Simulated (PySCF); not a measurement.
## Electronic absorption of furfural

Furfural, C5H4O2.
Atom-mapped SMILES: `[O:1]=[CH:2][c:3]1[cH:4][cH:5][cH:6][o:7]1` (hydrogens: H8 on C2; H9 on C4; H10 on C5; H11 on C6)

The calculation used TDDFT CAM-B3LYP/aug-cc-pVTZ, vertical, gas phase, core orbitals frozen in the response in PySCF 2.14.0, density-fitted response routines. Geometry: PBE0-D3(BJ)/def2-TZVP, one conformer, isolated molecule. Torsions of this conformer, `[O:1]=[CH:2][c:3]1[cH:4][cH:5][cH:6][o:7]1`: O1–C2–C3–C4 0°.

Q: Predict the UV-vis stick spectrum at this level.

A: 

```csv
state,E (eV),E (kJ/mol),λ (nm),f,symmetry,"main configurations (H = HOMO, L = LUMO)"
S1,3.91,378,316.7,0.0003,–,H-1→L (92%)
S2,5.02,485,246.8,0.361,A′,H→L (97%)
S3,6.21,599,199.8,0.018,A′,"H-2→L (86%), H→L+6 (10%)"
S4,6.34,612,195.5,0.0051,A″,H→L+1 (86%)
S5,6.95,670,178.5,0.012,A″,H→L+3 (68%)
S6,7.00,675,177.1,0.0015,–,"H→L+2 (82%), H→L+3 (8%)"
S7,7.05,681,175.8,0.118,A′,"H→L+6 (69%), H→L+5 (14%), H-2→L (10%)"
S8,7.12,687,174.2,0.0040,A′,"H-1→L+3 (49%), H-1→L+1 (22%), H-1→L+2 (10%)"
S9,7.38,712,168.1,0.0071,A′,"H→L+5 (80%), H→L+6 (14%)"
S10,7.58,732,163.5,0.0028,A″,H→L+4 (80%)
```

Triplets (Tamm–Dancoff): T1 3.18 eV, H→L (91%); T2 3.40 eV, H-1→L (90%); T3 4.89 eV, H-2→L (64%), H→L+6 (23%); T4 5.49 eV, H→L+6 (47%), H-2→L (24%), H-4→L (12%).

The lowest singlet comes at 317 nm (378 kJ/mol) in the ultraviolet; it is dark (f under 0.0005); its leading configuration is HOMO-1→LUMO (92%). The strongest level in the table is S2 at 5.02 eV (247 nm, f = 0.361). Löwdin shares by element: HOMO carbon 72% or more (atoms not listed hold the other 28%); LUMO carbon 48% or more, oxygen 20% or more (atoms not listed hold the other 32%). The listed states span 3.67 eV, and the widest gap between neighbours is 1.18 eV (S2 to S3). Of the 10 states listed, 4 reach f = 0.01 and 1 stays under 0.0005. Weighted by f, the mean energy of these states is 5.64 eV. No computed singlet lies in the visible range (380 to 750 nm); the lowest, at 317 nm, stands 0.65 eV above its violet end (3.26 eV); a Tamm–Dancoff triplet lies at 390 nm, without intensity as long as spin–orbit coupling is left out. Symmetry labels in Cs follow from the direction of the transition dipole and are given only for states with f of 0.002 or more. Only the lowest 10 singlets were computed, as vertical energies without vibronic structure.

Time: 1.9 min wall, 4.2 min CPU; peak memory 2.1 GiB. Hardware: 2 threads of an AMD EPYC (shared host).
